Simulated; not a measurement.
RuCp(CO)2(CN) (C8H5NO2Ru). Total charge 0; triplet. Geometry r2SCAN-D4/def2-SVP; atoms count from 1.

Cartesian coordinates in Å:
```
Ru -0.521 -0.213 -0.374
C 0.871 1.649 -0.133
C 1.687 0.502 -0.380
C 1.584 -0.361 0.754
C 0.672 0.229 1.677
C 0.201 1.448 1.115
H 0.726 2.493 -0.809
H 2.310 0.335 -1.259
H 2.093 -1.317 0.875
H 0.350 -0.204 2.623
H -0.502 2.140 1.580
C -2.335 0.186 -0.482
O -3.450 0.472 -0.543
C -1.065 -2.003 0.502
O -1.693 -2.953 0.293
C -0.503 -0.991 -2.171
N -0.427 -1.412 -3.269
```

In the def2 sets Ru takes a core potential; there is no spin–orbit coupling. At PBE0-D4/def2-TZVP a singlet of charge 0 lies 2.58 eV below the triplet, each at its own geometry.

(1) Estimate the Mulliken populations from the PBE0/def2-TZVP orbitals of the program.

(2) Where does the spin sit?

(3) And the Mayer bond orders between bonded heavy atoms (over 0.3)?

Results:

(1) 
```json
{"atom": "Ru1", "charge (e)": "0.47", "spin (α − β)": "1.27", "d electrons": "6.49"}
{"atom": "C2", "charge (e)": "-0.14", "spin (α − β)": "0.18", "d electrons": "–"}
{"atom": "C3", "charge (e)": "-0.16", "spin (α − β)": "-0.03", "d electrons": "–"}
{"atom": "C4", "charge (e)": "-0.11", "spin (α − β)": "0.12", "d electrons": "–"}
{"atom": "C5", "charge (e)": "-0.11", "spin (α − β)": "0.08", "d electrons": "–"}
{"atom": "C6", "charge (e)": "-0.17", "spin (α − β)": "-0.03", "d electrons": "–"}
{"atom": "H7", "charge (e)": "0.16", "spin (α − β)": "-0.01", "d electrons": "–"}
{"atom": "H8", "charge (e)": "0.17", "spin (α − β)": "0.00", "d electrons": "–"}
{"atom": "H9", "charge (e)": "0.16", "spin (α − β)": "-0.01", "d electrons": "–"}
{"atom": "H10", "charge (e)": "0.15", "spin (α − β)": "0.00", "d electrons": "–"}
{"atom": "H11", "charge (e)": "0.16", "spin (α − β)": "0.00", "d electrons": "–"}
{"atom": "C12", "charge (e)": "0.02", "spin (α − β)": "-0.02", "d electrons": "–"}
{"atom": "O13", "charge (e)": "-0.10", "spin (α − β)": "0.00", "d electrons": "–"}
{"atom": "C14", "charge (e)": "-0.03", "spin (α − β)": "0.29", "d electrons": "–"}
{"atom": "O15", "charge (e)": "-0.08", "spin (α − β)": "0.11", "d electrons": "–"}
{"atom": "C16", "charge (e)": "-0.30", "spin (α − β)": "-0.17", "d electrons": "–"}
{"atom": "N17", "charge (e)": "-0.11", "spin (α − β)": "0.22", "d electrons": "–"}
```
Mulliken values and Mayer orders depend strongly on the basis.

(2) Summed by element: Ru 1.27, C 0.42, H -0.01, O 0.10, N 0.22, of 2 unpaired in all. Largest on single atoms: Ru1 1.27, C14 0.29, N17 0.22.

(3) Ru1–C2 0.35 (2.34 Å); Ru1–C3 0.36 (2.32 Å); Ru1–C4 0.32 (2.39 Å); Ru1–C6 0.37 (2.34 Å); Ru1–C12 1.18 (1.86 Å); Ru1–C14 0.85 (2.07 Å); Ru1–C16 0.93 (1.96 Å); C2–C3 1.28 (1.43 Å); C2–C6 1.24 (1.43 Å); C3–C4 1.26 (1.43 Å); C4–C5 1.25 (1.43 Å); C5–C6 1.26 (1.42 Å); C12–O13 2.26 (1.15 Å); C14–O15 2.27 (1.16 Å); C16–N17 2.83 (1.18 Å).
